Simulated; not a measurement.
Reactions of `OBF`.

Computed with an electronic-structure code on PBE0-D4/def2-TZVP structures; ΔE is electronic, products minus reactants. CCSD(T)/CBS is the MP2 limit (def2-TZVPP, def2-QZVPP) plus CCSD(T) − MP2 in def2-TZVPP, frozen cores. Small cases extrapolate CCSD(T) itself. Functionals use def2-TZVPP. B3LYP here is the variant with VWN-RPA as its local correlation; programs differ in this. Elements past krypton have def2 core potentials. For Sn outer-core shells are correlated without core-valence functions, which leaves a few kJ/mol of doubt a bond. One conformer a species, not always the lowest.

```tsv
reaction	CCSD(T)/CBS(def2) (kJ/mol)
`OBF` + NH₃ → `NBF` + H₂O	16
`OBF` + `CCl` → `OBCCl` + H–F	131
`OBF` + `[OH][SnH3]` → `OB[O][SnH3]` + H–F	-6
`OBF` + `BBO` → `OBB(O)F` + BH₃	?
`OBF` + `CC(=O)O` → `CC(=O)OBF` + H₂O	34
```

Question: Fill in the missing values. (Estimate.)

Answer: Computed: `OBF` + `BBO` → `OBB(O)F` + BH₃: +9.2 kJ/mol.

Largest T1 diagnostic: 0.015, for `CC(=O)OBF`.

Extrapolated directly: `OBF` + NH₃ → `NBF` + H₂O.

Wall-clock times of runs on species here: PBE0-D4/def2-TZVP vibrational analysis (13 runs), 0.8 s to 1.7 min each. They ran on 2 to 4 threads of various AMD EPYC, Arm Neoverse and Intel Xeon processors (where recorded). Some shared hosts; development build.
